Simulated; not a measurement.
```yaml
crystal:
  periodic: [false, false, false]
  atoms:
    - {symbol: Cs, position_ang: [-2.798301, -1.224291, -0.500773]}
    - {symbol: Cs, position_ang: [0.734350, 2.930983, -1.976105]}
    - {symbol: Cs, position_ang: [0.915495, -0.481126, 2.157154]}
    - {symbol: I, position_ang: [-1.533480, 2.083175, 0.703025]}
    - {symbol: I, position_ang: [3.373500, 0.660569, -0.600766]}
    - {symbol: I, position_ang: [0.877388, -0.858009, -2.059119]}
    - {symbol: I, position_ang: [-1.568942, -3.111311, 2.276584]}
basis:
  gaussian: {orbitals: def2-TZVP, initial_orbitals: start.molden}
magnetization: {spin_polarized: true, initial_magnetization: 1}
hamiltonian: {xc: {name: CAM-B3LYP}, dispersion: d4}
scf: {omitted_lower_state_checks: [starts]}
output: {orbitals: {seedname: orbitals}}
```

The file start.molden holds the orbitals of an earlier run on this structure, at another level or in another basis.

```sh
$ dft run in.yaml --threads 4 --pin off --events-out ev --progress --plain --max-ram 4787MiB
```

(1) Does this run fit into the memory that it is given?

Answers

(1) No. It has 287 basis functions, and the program plans for 6 GiB where 5 GiB are given.

The CAM-B3LYP-D4/def2-TZVP single point behind this (7 atoms in its input) lasted 2.8 s of wall time on 4 threads of Intel Xeon 6975P-C. The host was shared, so the time is rough. The program was a development build.
